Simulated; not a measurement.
Consider the ligand exchange at the Si–C bond: `C=C([SiH3])[SiH2]O` + `[OH][GaH][F]` → `[F][GaH][O][SiH3]` + `C=C[SiH2]O`.

Program: an electronic-structure code. Geometries: PBE0-D4/def2-TZVP. ΔE: electronic, gas phase. CCSD(T)/CBS is the MP2 limit (def2-TZVPP, def2-QZVPP) plus CCSD(T) − MP2 in def2-TZVPP, frozen cores. Functionals use def2-TZVPP. For Ga outer-core shells are correlated without core-valence functions, which leaves a few kJ/mol of doubt a bond. Scalar relativity is left out up to krypton. Each species was taken in one conformer, which may not be the lowest.

CCSD(T)/CBS gives -98.7 kJ/mol.

Problem. Another level gave -104.6 kJ/mol. Which?
A. PBE0-D4/def2-TZVPP
B. PBE/def2-TZVPP
C. r2SCAN-D4/def2-TZVPP
D. B2PLYP/def2-TZVPP

Solution. D. B2PLYP -104.6, r2SCAN-D4 -96.6, PBE0-D4 -89.7, PBE -85.7 kJ/mol.

Largest T1 diagnostic among the species: 0.015.

From PBE to PBE0 (25 % exact exchange), in def2-TZVPP and without D4, ΔE moves by −7.0 kJ/mol. The D4 term adds +5.2 kJ/mol with B3LYP and +2.9 kJ/mol with PBE0; it sums over pairs of atoms, weighted by their polarisabilities, and B3LYP, whose exchange is more repulsive, gets the larger term. In def2-TZVPP, CCSD(T) changes the Hartree–Fock value by +28.2 kJ/mol (the triples alone add +4.7 kJ/mol) and MP2 changes it by +29.2 kJ/mol.

B3LYP here is the variant with VWN-RPA as its local correlation; programs differ in this.

CCSD(T)/CBS has its own doubt, a few kJ/mol and more with outer-core shells, so smaller differences from it don't rank the levels.

Wall times of runs on species here (5 to 13 atoms): PBE0-D4/def2-TZVPP single point (4 runs), 2.8 to 5.5 s each on 2 to 4 threads; CCSD(T)/def2-TZVPP single point (4 runs), 3.7 s to 3.1 min each on 2 to 4 threads, plus one NVIDIA H100 GPU for one of the runs. They ran on AMD EPYC 7R13 or Arm Neoverse V2 (where recorded). Some hosts and some GPUs were shared, so the times are rough. The program was a development build.
